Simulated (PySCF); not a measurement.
The complex [Ni(NCO)4]2- (charge -2) contains Ni(II), shell d8. The structure is a PBE0-D3(BJ)/def2-SVP, IEF-PCM water geometry optimised for multiplicity 3; coordination tetrahedral, point group C2v, metal–donor distances 1.96 Å.

```
13

Ni    0.0000    0.0000    0.0000
N     1.2653    1.2653    0.8097
C     2.0706    2.0706    1.1510
O     2.8776    2.8776    1.5106
N    -1.1093    1.1093   -1.1708
C    -1.7833    1.7833   -1.8766
O    -2.4663    2.4663   -2.5882
N     1.1093   -1.1093   -1.1708
C     1.7833   -1.7833   -1.8766
O     2.4663   -2.4663   -2.5882
N    -1.2653   -1.2653    0.8097
C    -2.0706   -2.0706    1.1510
O    -2.8776   -2.8776    1.5106
```

Method (PySCF 2.14, density fitting): CASSCF(8,5) with orbitals averaged over the states of highest spin, strongly contracted NEVPT2 on the averaged canonical orbitals; basis x2c-TZVPall on the metal, x2c-SVPall elsewhere; spin-free X2C; IEF-PCM water; spin-orbit coupling by state interaction with the mean-field operator over all roots.

**Question.** Which term lies lowest, and with what spin?

**Answer.** 3B2 (from 3T1) (S = 1, orbital degeneracy 1), orbital occupations from the lowest 2.0 2.0 2.0 1.0 1.1, by NEVPT2.

**Question.** Where do the spin-allowed transitions within the shell lie?

**Answer.** By NEVPT2, the lowest six: 3B1 (from 3T1) at 2608 cm⁻¹; 3A2 (from 3T1) at 3244 cm⁻¹; 3A1 (from 3T2) at 4231 cm⁻¹; 3B1 (from 3T2) at 6367 cm⁻¹ (1571 nm); 3B2 (from 3T2) at 6882 cm⁻¹ (1453 nm); 3A2 at 9848 cm⁻¹ (1015 nm). The strongest, at 3244 cm⁻¹, has f = 4.6e-05.

**Question.** Which is the lowest state of another spin?

**Answer.** 1A1 at 14869 cm⁻¹ by NEVPT2; CASSCF alone puts it at 17073 cm⁻¹ above the same ground state.

**Question.** What ligand-field parameters describe the result?

**Answer.** At CASSCF level (the NEVPT2 levels don't fit a ligand-field model well): orbital energies 0, 789, 2708, 3727, 5694 cm⁻¹; 10Dq = 3648 cm⁻¹ (difference of the means of the two sets); B = 1251 cm⁻¹; C = 4661 cm⁻¹; B over its free-ion value at the same level 0.949; rms of the fit 63 cm⁻¹; ζ = 644 cm⁻¹ (free ion 660).

**Question.** What are the magnetic parameters?

**Answer.** The ground multiplet follows a spin Hamiltonian with S = 1, g = 2.422, 2.460, 2.719, D = -46.21 cm⁻¹, E/|D| = 0.24 (spin-orbit part alone); the lowest levels hold 95 % of the spin-free ground state. μeff is 3.75 μB at 300 K and 2.42 μB at 10 K; the spin-only value is 2.83 μB.

NEVPT2 lifts 3A2 (from 3T1) from 2547 to 3244 cm⁻¹; on the d shell alone such lifts tend to overshoot.

The job took 31 s on one thread of Intel Xeon Platinum 8488C (shared host), with 216 basis functions and a peak of 0.98 GiB, launched as `OMP_NUM_THREADS=1 python lf_run.py task.json out`.
